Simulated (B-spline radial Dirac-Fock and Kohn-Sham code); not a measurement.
**3d3/2 emission of Sg⁴⁺**

System: the Sg⁴⁺ ion, configuration 1s2 2s2 2p6 3s2 3p6 3d10 4s2 4p6 4d10 4f14 5s2 5p6 5d10 5f14 6s2 6p6 6d2 (predicted ground configuration).

Input file task.json (cfg lists n, l and occupation; rrms is the nuclear radius in fm):

```json
{"items": [{
  "Z": 106,
  "q": 4,
  "cfg": [[1, 0, 2], [2, 0, 2], [2, 1, 6], [3, 0, 2], [3, 1, 6], [3, 2, 10], [4, 0, 2], [4, 1, 6], [4, 2, 10], [4, 3, 14], [5, 0, 2], [5, 1, 6], [5, 2, 10], [5, 3, 14], [6, 0, 2], [6, 1, 6], [6, 2, 2]],
  "A": 269,
  "rrms": 5.9666,
  "do": ["binding", "quiet", "decay"],
  "holes": ["K", "L1", "L2", "L3", "M1", "M2", "M3", "M4", "M5", "N1", "N2", "N3", "N4", "N5", "N6", "N7"]
}]}
```

Run with: `python xray_run.py task.json out`

Method: independent-particle radiative and Coulomb Auger rates from relativistic LDA hole-state orbitals, with Dirac-Fock energies. Computed with a radial atomic solver.

```tsv
line	multipole	energy (eV)	width (meV)	share (%)
M4-N2	E1	3416.1	18.6	3.98
M4-N3	E1	3946.9	1.30	0.277
M4-N6	E1	4848.1	387	82.6
M4-O2	E1	5131.8	4.73	1.01
M4-O3	E1	5273.9	0.336	0.0718
M4-P2	E1	5576.3	0.910	0.194
M4-O6	E1	5605.5	55.1	11.8
```

The listed lines hold 99.9 % of the radiative rate. The radiative width is 0.468 eV in the length form and 0.472 eV in the velocity form; the two differ because the transition energies are not eigenvalue differences of the potential that gave the orbitals.
